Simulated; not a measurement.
Reactions of C₄H₇N (`CCC1=NC1`).

Computed with an electronic-structure code on PBE0-D4/def2-TZVP structures; ΔE is electronic, products minus reactants. CCSD(T)/CBS is the MP2 limit (def2-TZVPP, def2-QZVPP) plus CCSD(T) − MP2 in def2-TZVPP, frozen cores. This one scheme is used for every species, atoms too. Open shells (•) are unrestricted, without spin–orbit coupling. Spin–orbit coupling would lower the free atoms: a little for C. Bonds to Br, Ga, Ge are less sure, by a few kJ/mol each and by 10 to 20 or more in all where they break to atoms, as the def2 sets lack core-valence functions. Scalar relativity is left out up to krypton. One conformer a species, not always the lowest.

Task: Order these by ΔE at CCSD(T)/CBS, lowest first. (An estimate is asked.)
A. `CCC1=NC1` → `CC1=NC1` + `[CH2]` (triplet)
B. `CCC1=NC1` + `S[S][GeH3]` → `CS[S][GeH3]` + `CC1=NC1`
C. `CCC1=NC1` + H₂O → `OC1=NC1` + `CC`
D. `CCC1=NC1` → 4 C• + 7 H• + N•
E. `CCC1=NC1` + `BN[SiH2]Cl` → `BN(CC)[SiH2]Cl` + `C1=NC1`
F. `CCC1=NC1` + `[Br][GaH][Br]` → `[CH3][Ga]([Br])[Br]` + `CC1=NC1`
G. `CCC1=NC1` + `BO` → `BOCC` + `C1=NC1`
H. `CCC1=NC1` + H₂ → `CC1=NC1` + CH₄

Result: H (-16.3 kcal/mol), F (-11.9 kcal/mol), B (-1.5 kcal/mol), C (+8.5 kcal/mol), E (+13.7 kcal/mol), G (+16.6 kcal/mol), A (+103.9 kcal/mol), D (+1162.8 kcal/mol).

Largest T1 diagnostic: 0.014, for `BO`.

Wall times of runs on species here (2 to 15 atoms): PBE0-D4/def2-TZVPP single point (17 runs), 0.05 to 11 s each on 2 to 4 threads, plus one NVIDIA H100 GPU for one of the runs; PBE0-D4/def2-TZVP vibrational analysis (16 runs), 0.15 s to 3.4 min each on 2 to 4 threads. They ran on various AMD EPYC, Arm Neoverse and Intel Xeon processors (where recorded). Some hosts and some GPUs were shared with other jobs. The program was a development build.
